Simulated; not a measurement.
Reactions of C3H7FSi (`CC([SiH3])=CF`).

Isolated molecules relaxed with PBE0-D4/def2-TZVP; ΔE leaves out vibrations. CCSD(T)/CBS adds triple-zeta CCSD(T) − MP2 to the extrapolated MP2 energy (def2 sets, frozen cores). This one scheme is used for every species. Double bonds are as drawn, so ΔE can hold a change between cis and trans. DFT in def2-TZVPP. Triplets are unrestricted, without spin–orbit coupling. def2 core potentials past Kr. For Ge, Sn outer-core shells are correlated without core-valence functions, which leaves a few kJ/mol of doubt a bond. Scalar relativity is left out up to krypton. Each species was taken in one conformer, which may not be the lowest.

```
                                                                          reaction  r2SCAN-D4 (kJ/mol)  B2PLYP (kJ/mol)  HF/CBS(def2) (kJ/mol)  CCSD(T)/CBS(def2) (kJ/mol)
                            `C/C([SiH3])=C\F` → `F/C=C/[SiH3]` + `[CH2]` (triplet)                 420              431                    290                         442
                                             `C/C([SiH3])=C\F` → `C/C=C(\F)[SiH3]`                   7                6                      5                           8
                                                  `C/C([SiH3])=C\F` → `CC(C)[Si]F`                -113             -125                   -112                        -134
                                               `C/C([SiH3])=C\F` → `FC/C=C/[SiH3]`                  20               15                      5                          15
                                     `C/C([SiH3])=C\F` + H–F → `C/C(F)=C\F` + SiH₄                  76               77                     63                          93
                         `C/C([SiH3])=C\F` + `NC(N)O` → `NC(O)N[SiH3]` + `C/C=C\F`                 -40              -44                    -54                         -42
  `C/C([SiH3])=C\F` + `[OH][GeH]([F])[SH]` → `[OH][GeH]([F])[S][SiH3]` + `C/C=C\F`                 -58              -56                    -60                         -58
                           `C/C([SiH3])=C\F` + `N=CO` → `O/C=N/[SiH3]` + `C/C=C\F`                 -43              -48                    -58                         -42
                                     `C/C([SiH3])=C\F` + H₂ → `C=C(C)[SiH3]` + H–F                 -69              -81                    -90                         -90
`C/C([SiH3])=C\F` + `[CH3][SnH2][CH3]` → `[CH3][SnH]([CH3])[CH3]` + `F/C=C/[SiH3]`                 -17              -20                    -17                         -25
```

Largest T1 diagnostic: 0.014, for `O/C=N/[SiH3]`.

Wall-clock times of runs on species here (2 to 14 atoms): PBE0-D4/def2-TZVPP single point (20 runs), 0.05 to 4.9 s each; r2SCAN-D4/def2-TZVPP single point (20 runs), 0.2 to 7 s each; PBE0-D4/def2-TZVP relaxation (20 runs), 0.15 to 79 s each; CCSD(T)/def2-TZVPP single point (20 runs), 0.1 s to 5.7 min each; PBE0-D4/def2-TZVP vibrational analysis (17 runs), 0.15 s to 3.5 min each. They ran on 2 to 4 threads of various AMD EPYC, Arm Neoverse and Intel Xeon processors (where recorded). Some hosts were shared with other jobs. The program was a development build.
